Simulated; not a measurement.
Calculated with an electronic-structure code (gas phase, PBE0-D4/def2-TZVP geometries, no zero-point term in ΔE). CCSD(T)/CBS adds triple-zeta CCSD(T) − MP2 to the extrapolated MP2 energy (def2 sets, frozen cores). Functionals use def2-TZVPP. B3LYP here is the variant with VWN-RPA as its local correlation; programs differ in this. For As, Ge outer-core shells are correlated without core-valence functions, which leaves a few kJ/mol of doubt a bond. Scalar relativity is left out up to krypton. One conformer a species, not always the lowest.

Reaction (redistribution): `O[AsH][GeH3]` + `C[SiH2]C(=N)N` → `C[SiH2][AsH]O` + `N=[C](N)[GeH3]`

```csv
level,ΔE (kcal/mol)
B3LYP-D4,5.7
PBE0,5.3
B3LYP,6.1
SCS-MP2/def2-TZVPP,4.6
CCSD(T)/def2-TZVPP,4.6
MP2/def2-QZVPP,4.4
MP2/CBS(def2),4.4
CCSD/CBS(def2),4.7
```

(1) What does CCSD(T)/CBS give? (Estimate.)

Largest T1 diagnostic among the species: 0.013.

## Answers

(1) The calculation gave: +4.6 kcal/mol. The listed levels differ from it by 1.1, 0.7, 1.5, 0.0, 0.0, -0.2, -0.2, 0.1 kcal/mol.

In def2-TZVPP, CCSD(T) changes the Hartree–Fock value by −1.5 kcal/mol (the triples alone add −0.2 kcal/mol) and MP2 changes it by −1.7 kcal/mol.

CCSD(T)/CBS has its own doubt, a few kJ/mol and more with outer-core shells, so smaller differences from it don't rank the levels.

Wall times of runs on species here (8 to 13 atoms): PBE0-D4/def2-TZVPP single point (4 runs), 2.4 to 3.3 s each; MP2/def2-QZVPP single point (4 runs), 16 to 29 s each; PBE0-D4/def2-TZVP relaxation (4 runs), 28 to 44 s each; CCSD(T)/def2-TZVPP single point (4 runs), 79 s to 3.7 min each. They ran on 4 threads of Arm Neoverse V1 (where recorded). Some hosts were shared, so the times are rough. The program was a development build.
